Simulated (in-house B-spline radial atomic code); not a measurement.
Radial electron density of the hassium ion Hs⁵⁺, [Rn] 5f14 (6d3/2)3. Method: Dirac-Hartree-Fock, average of the jj configuration, Fermi nucleus of rms radius 5.96664 fm. Calculated with a B-spline radial code for spherical atoms.

Columns: r (bohr), 4πr²n(r) (electrons per bohr), bar.

```
0.000185    7.117 #
0.000231    9.773 ##
0.000288     13.2 ###
0.000359    17.59 ####
0.000447    23.17 #####
0.000557    30.23 ######
0.000694    39.04 ########
0.000865    49.91 ##########
 0.00108    63.19 #############
 0.00134    78.43 ################
 0.00168    96.79 ####################
 0.00209    116.4 ########################
  0.0026    136.8 ############################
 0.00324    156.7 ################################
 0.00404    173.7 ###################################
 0.00504    185.2 #####################################
 0.00628    188.9 ######################################
 0.00783    184.1 #####################################
 0.00976    173.3 ###################################
  0.0122    162.4 #################################
  0.0152      160 ################################
  0.0189    171.7 ###################################
  0.0236    194.8 #######################################
  0.0294    214.3 ###########################################
  0.0366    214.1 ###########################################
  0.0456    193.9 #######################################
  0.0568    178.7 ####################################
  0.0709    192.7 #######################################
  0.0883    217.3 ############################################
    0.11    206.8 ##########################################
   0.137    164.5 #################################
   0.171    149.8 ##############################
   0.213    168.1 ##################################
   0.266    151.8 ###############################
   0.331    97.22 ####################
   0.413    66.91 ##############
   0.514    67.05 ##############
   0.641    59.42 ############
   0.799    41.36 ########
   0.996    26.55 #####
    1.24    16.27 ###
    1.55    8.357 ##
    1.93    3.389 #
     2.4    1.035 
       3   0.2101 
    3.73  0.02644 
    4.65 0.001582 
     5.8 3.616e-05
```

On this grid the curve has 5 maxima, near 0.00628, 0.0294, 0.0883, 0.213, 0.514 bohr.

The 6p3/2 radial function P(r) = rR(r), positive near the nucleus, with its small component Q(r) (sign convention: Q ≈ (P' + κP/r)/2c):

```
r (bohr)         P           Q
0.000694   0.00134  -0.0002759
 0.00108  0.002956    -0.00061
 0.00168  0.006438   -0.001333
  0.0026   0.01364   -0.002837
 0.00404   0.02827   -0.005926
 0.00628   0.05592    -0.01189
 0.00976    0.1025     -0.0224
  0.0152    0.1658    -0.03823
  0.0236    0.2117    -0.05513
  0.0366    0.1569    -0.05924
  0.0568  -0.06943    -0.03184
  0.0883   -0.2853     0.01873
   0.137  -0.03803     0.03272
   0.213    0.3936    -0.01006
   0.331  -0.09251    -0.01989
   0.514   -0.5508     0.01292
   0.799    0.4274    0.008548
    1.24     1.048    -0.00679
    1.93    0.5279   -0.004848
       3   0.07818  -0.0007587
    4.65  0.002236  -2.205e-05
```

The run behind this needed 1.3 s (wall time) on one thread (processor not recorded).
